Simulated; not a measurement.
Final energies of [TiF3]+ ([F][Ti+]([F])[F]) in kcal/mol relative to the state "singlet", each level at its own relaxed geometry (unnamed code in def2-TZVP; open shells unrestricted; singlets unrestricted at PBE, unrestricted at r2SCAN, unrestricted at B3LYP (VWN5), unrestricted at PBE0). A few starts can't show that the lowest structure is among them.

The multiplicity alone is fixed; the levels may sit in different spatial states of the open shells.

The structure taken as zero, at PBE0/def2-TZVP:

```xyz
4

Ti    -0.0859     0.1324     0.3144
F     -1.3198    -0.9434    -0.0945
F      0.0036     1.4471    -0.7394
F      1.4022    -0.6361     0.5194
```
Charge +1, spin multiplicity 1.

```csv
state,ends at PBE0 as,PBE,r2SCAN,B3LYP (VWN5),PBE0
singlet,"bonds of the start, pyramidal, angles summing to 338° (C3v)",0.0,0.0,0.0,0.0
triplet,"bonds of the start, pyramidal, angles summing to 317° (Cs)",100.5,96.6,90.0,?
```

Task: Estimate the withheld PBE0 energies.

Result: 
- triplet, PBE0: 90.4
